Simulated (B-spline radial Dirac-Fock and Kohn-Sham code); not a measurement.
# Electron momentum distribution of Th⁹⁺: Compton profiles

System: the Th⁹⁺ ion in the configuration [Xe] 4f14 5d10 6s2 6p1.

These are calculated numbers from a B-spline atomic structure program; the model is the impulse approximation on relativistic Hartree-Fock (Dirac-Fock) wave functions, averaged over the configuration. pz is in atomic units of momentum; subshell profiles are per electron, for a selection of subshells; open shells are spread over both j values by their weights.

```csv
pz,J total,J 3s1/2,J 3d5/2,J 5p3/2,J 6p3/2
0,7.197,0.0603,0.0259,0.180,0.361
0.1,7.182,0.0603,0.0259,0.180,0.361
0.14,7.168,0.0603,0.0259,0.180,0.361
0.2,7.137,0.0603,0.0259,0.180,0.360
0.27,7.089,0.0602,0.0259,0.180,0.359
0.38,6.989,0.0602,0.0259,0.179,0.355
0.54,6.802,0.0600,0.0259,0.179,0.341
0.76,6.496,0.0597,0.0259,0.177,0.300
1.1,6.017,0.0590,0.0259,0.169,0.199
1.5,5.535,0.0579,0.0259,0.151,0.0889
2.1,4.861,0.0558,0.0259,0.108,0.0326
2.9,3.869,0.0519,0.0259,0.0521,0.0283
4.1,2.808,0.0448,0.0258,0.0158,0.00822
5.7,2.165,0.0341,0.0257,0.0126,0.00303
8,1.489,0.0203,0.0250,0.00585,0.00174
11,0.8955,0.00918,0.0226,0.00139,0.000357
16,0.4600,0.00468,0.0157,0.00102,0.000250
22,0.2423,0.00431,0.00788,0.000250,6.24e-05
31,0.1096,0.00188,0.00222,8.48e-05,2.00e-05
43,0.04675,0.000328,0.000395,6.29e-05,1.50e-05
60,0.01859,0.000145,4.37e-05,2.04e-05,4.87e-06
```

J(0) = 7.197. The 6s1/2 subshell gives the largest part, 14 %.

Mean momentum ⟨p⟩ by subshell (a.u.): 1s1/2 107, 2s1/2 38.0, 2p1/2 49.4, 2p3/2 40.3, 3s1/2 18.9, 3p1/2 22.5, 3p3/2 19.8, 3d3/2 23.8, 3d5/2 22.9, 4s1/2 10.1, 4p1/2 11.3, 4p3/2 10.2, 4d3/2 11.4, 4d5/2 11.1, 4f5/2 12.0, 4f7/2 11.9, 5s1/2 4.93, 5p1/2 5.29, 5p3/2 4.79, 5d3/2 4.89, 5d5/2 4.74, 6s1/2 2.46, 6p1/2 2.57, 6p3/2 2.38.
